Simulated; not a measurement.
Reactions of C$_{2}$F$_{6}$S (`FC(F)(F)SC(F)(F)F`).

Calculated with an electronic-structure code (gas phase, PBE0-D4/def2-TZVP geometries, no zero-point term in ΔE). CBS: MP2 limit from def2 TZ/QZ plus the TZ coupled-cluster correction, frozen cores. This one scheme is used for every species, atoms too. Functionals use def2-TZVPP. B3LYP here is the variant with VWN-RPA as its local correlation; programs differ in this. No spin–orbit coupling; open shells (•) take unrestricted orbitals. Spin–orbit coupling would lower the free atoms: a little for C, F, S. One conformer a species, not always the lowest.

| reaction | PBE0-D4 (kJ/mol) | B3LYP-D4 (kJ/mol) | MP2/CBS(def2) (kJ/mol) | ωB97X-V (kJ/mol) |
| --- | --- | --- | --- | --- |
| `FC(F)(F)SC(F)(F)F` → 2 C• + 6 F• + S• | 3554 | 3472 | 3724 | 3547 |
| `FC(F)(F)SC(F)(F)F` → `F[C](F)F`• + `FC(F)(F)[S]`• | 312 | 300 | 343 | 323 |
| `FC(F)(F)SC(F)(F)F` + HCl → `FC(F)(F)Cl` + `FC(F)(F)S` | -1 | 1 | 1 | 0 |
| `FC(F)(F)SC(F)(F)F` + `FCCl` → `FC(Cl)C(F)(F)F` + `FC(F)(F)S` | -31 | -29 | -35 | -34 |
| `FC(F)(F)SC(F)(F)F` + `O=CCC=O` → `O=CCC(=O)C(F)(F)F` + `FC(F)(F)S` | -35 | -35 | -39 | -39 |
| `FC(F)(F)SC(F)(F)F` + `C=CCO` → `C=CCOC(F)(F)F` + `FC(F)(F)S` | -53 | -53 | -52 | -59 |

**Question.** Give the CCSD(T)/CBS values in the same order. (Estimate.)

**Answer.** Computed: 3507, 327, 2, -36, -40, -55 kJ/mol.

Largest T1 diagnostic: 0.016, for `O=CCC=O`.

Wall-clock times of runs on species here: PBE0-D4/def2-TZVP vibrational analysis (11 runs), 1.5 s to 5.7 min each. They ran on 2 to 4 threads of various AMD EPYC, Arm Neoverse and Intel Xeon processors (where recorded), plus one NVIDIA H100 GPU for 2 of the runs. Some shared hosts and GPUs; development build.
